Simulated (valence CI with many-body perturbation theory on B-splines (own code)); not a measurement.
Values are calculated unless marked as measured or tabulated.
## Ladder of approximations for Th LXXXVI

Level of theory: valence CI with perturbative core correlation (CI+MBPT): three valence electrons over a frozen Dirac-Fock core [He], a basis of 11 s, 11 p, 9 d, 7 f, 5 g, 2 h, 1 i functions for each j, with the one-electron correlation potential Σ1 (screened to all orders), the two-electron term Σ2, the three-electron term Σ3, Breit, model QED; selected single and double excitations, second order for the rest (own B-spline code, finite nucleus).

No measured spectrum was set against this ion. As an estimate, large intervals hold to a few tenths of a per cent, small ones and those within an open d or f shell to about a per cent.

Each rung adds one term. CI alone is the Dirac-Coulomb CI over the frozen core; QED comes last and gives the full result, which names the levels. Energies are above (2s^2 2p1/2) J=1/2 on the same rung, in eV.

Levels are named by their leading jj configuration (3d3/2^4 stands for four electrons in 3d with j = 3/2), which in mixed levels can hold well under half, so a name can repeat and another be missing. Letters in brackets count levels of one name in rising energy.

```tsv
Level	CI alone	Σ1	Σ2	Σ3	Breit	QED	Full
(2s 2p1/2^2) J=1/2	385	-0.5	-0.3	0.0	+41.6	-37.2	388
(2s^2 2p3/2) J=3/2	3714	+0.4	0.0	0.0	-45.4	+1.9	3670
(2s 2p1/2 2p3/2) J=3/2 [a]	3990	-0.1	-0.1	0.0	-8.6	-34.8	3946
(2s 2p1/2 2p3/2) J=5/2	4054	-0.1	-0.2	0.0	-29.7	-34.8	3990
(2s 2p1/2 2p3/2) J=1/2	4134	-0.1	-0.4	-0.1	-7.5	-34.9	4091
(2s 2p1/2 2p3/2) J=3/2 [b]	4144	-0.1	-0.3	-0.1	-18.2	-34.9	4091
(2p1/2^2 2p3/2) J=3/2	4534	-0.6	-0.7	-0.1	+26.8	-71.4	4488
(2s 2p3/2^2) J=5/2	7733	+0.3	-0.1	-0.1	-65.7	-32.4	7635
(2s 2p3/2^2) J=1/2	7857	+0.3	-0.2	-0.1	-45.0	-32.5	7780
(2s 2p3/2^2) J=3/2	7870	+0.3	-0.4	-0.1	-57.4	-32.5	7780
(2p1/2 2p3/2^2) J=3/2	8182	-0.2	-0.5	-0.1	-20.6	-69.8	8091
(2p1/2 2p3/2^2) J=5/2	8222	-0.2	-0.5	-0.1	-39.8	-69.8	8112
(2p1/2 2p3/2^2) J=1/2	8276	-0.2	-0.5	-0.1	-14.7	-69.8	8191
(2p3/2^3) J=3/2	11952	+0.2	-0.4	-0.1	-65.4	-67.5	11819
(2s^2 3s) J=1/2	17119	+0.7	-0.1	-0.1	-57.8	+6.9	17069
(2s^2 3p1/2) J=1/2	17245	+0.5	-0.1	-0.1	-47.5	-4.4	17193
(2s 2p1/2 3s) J=1/2 [a]	17382	+0.2	-0.1	-0.1	-23.3	-29.4	17330
(2s 2p1/2 3s) J=3/2	17427	+0.2	-0.2	-0.1	-34.2	-29.6	17363
(2s 2p1/2 3s) J=1/2 [b]	17466	+0.2	-0.1	-0.1	-28.7	-29.7	17407
(2s 2p1/2 3p1/2) J=1/2 [a]	17487	+0.1	-0.1	-0.1	-13.0	-40.7	17434
(2s 2p1/2 3p1/2) J=3/2	17533	+0.1	-0.2	-0.1	-26.0	-40.6	17466
(2s 2p1/2 3p1/2) J=1/2 [b]	17591	+0.1	-0.3	-0.1	-16.2	-40.5	17534
(2p1/2^2 3s) J=1/2	17836	-0.3	-0.5	-0.1	+16.5	-66.2	17785
(2p1/2^2 3p1/2) J=1/2	17932	-0.4	-0.5	-0.1	+25.9	-77.0	17880
(2s^2 3p3/2) J=3/2	18340	+0.6	-0.1	-0.1	-60.8	-3.1	18277
(2s^2 3d3/2) J=3/2	18419	+0.7	-0.1	-0.1	-65.4	-5.1	18349
(2s 2p1/2 3p3/2) J=3/2 [a]	18601	+0.2	-0.1	-0.1	-25.1	-39.8	18536
(2s 2p1/2 3p3/2) J=5/2	18647	+0.2	-0.2	-0.1	-42.2	-35.0	18569
(2s 2p1/2 3p3/2) J=3/2 [b]	18654	+0.2	-0.2	-0.1	-35.1	-39.7	18579
(2s 2p1/2 3p3/2) J=1/2	18656	+0.2	-0.3	-0.1	-33.2	-39.8	18583
(2s 2p1/2 3d3/2) J=3/2 [a]	18663	+0.2	-0.1	-0.1	-26.6	-41.6	18594
```

The middle columns are the shifts that each term adds.

**Question.** How does the ionisation energy move along the ladder, and which term matters most?

**Answer.** CI alone 30033, + Σ1 30034, + Σ2 30034, + Σ3 30034, + Breit 29966, + QED 29961 eV. The largest step is Breit, -68 eV. NIST lists 29970 ± 220 eV (theoretical).

The calculation behind this took 96 s on one thread of Arm Neoverse V2. The host was shared with other jobs.
